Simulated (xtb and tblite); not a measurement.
Conformational energy of SMILES c1cccc([SiH2]CB(O)O)c1 (C7H11BO2Si). Scanned: dihedral H12–O1–B2–O3 and dihedral O1–B2–C4–Si5; all other coordinates were relaxed locally at GFN2-xTB, starting from neighbouring grid points. The torsion of the second, equivalent hydroxyl group (on O3) was not scanned, so a point need not have that group in its lowest orientation, and lower conformers may exist at x = 180. Points at φ and −φ are mirror images. Heavy atoms are numbered in the order of the SMILES OB(O)C[SiH2]c1ccccc1, hydrogens after them in the order of the atoms that carry them; the mirror image has the same energies with the sign of each dihedral reversed.

Calculation: GFN2-xTB (xtb and tblite).

Energy in kcal/mol above the lowest grid point; x is the dihedral H12–O1–B2–O3 (°), y the dihedral O1–B2–C4–Si5 (°).

```
|*@@%-.-%@@*=|
|+@@#: :#@@*=|
|+%@#: :*@%+-|
|+%@*: :*@%=-|
|+%@*: :#@%+-|
|*@@#: -#@@+=|
|*@@%-.-%@@*=|
|+@@#- :#@@*=|
|+%@#: :*@%+-|
|=%@*: :*@%+-|
|+%@*: :#@%+-|
|*@@#: :#@@+=|
```
Scale: ten equal steps from 0.0 (start of ' ') to 11.2 (end of '@'), in the order ' .:-=+*#%@'; x runs from -150 to 180, y from -150 (bottom) to 180 (top).

Values above 11 kcal/mol are shown as the top step.

List the wells on the grid and the pass between the two lowest.

Points that lie below all their neighbours on the grid: x = 0, y = -90 (0.0 kcal/mol); x = 0, y = 90 (0.0 kcal/mol); x = 180, y = -90 (4.0 kcal/mol); x = 180, y = 90 (4.0 kcal/mol). The lowest path on the grid from the first to the second passes x = 0, y = 0 at 1.5 kcal/mol.
